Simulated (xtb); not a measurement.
ClMg (SMILES [Mg+][Cl]), charge +1, singlet, at a GFN2-xTB geometry (such geometries of metal compounds can be far from the true shape).

Input for xtb:
```
$ xtb mol.xyz --gfn 2 --chrg 1 --gbsa chcl3 --json

# file mol.xyz
2

Mg    -0.00000000    -0.00000000    -1.21080290
Cl     0.00000000     0.00000000     0.85468440
```

Problem. What does this run give for the HOMO-LUMO gap, partial charges in atom order, total energy?

Solution. 
The HOMO-LUMO gap is 2.02 eV. The partial charges in atom order is Mg1 0.65, Cl2 0.35 and the total energy is -4.7239 Eh.
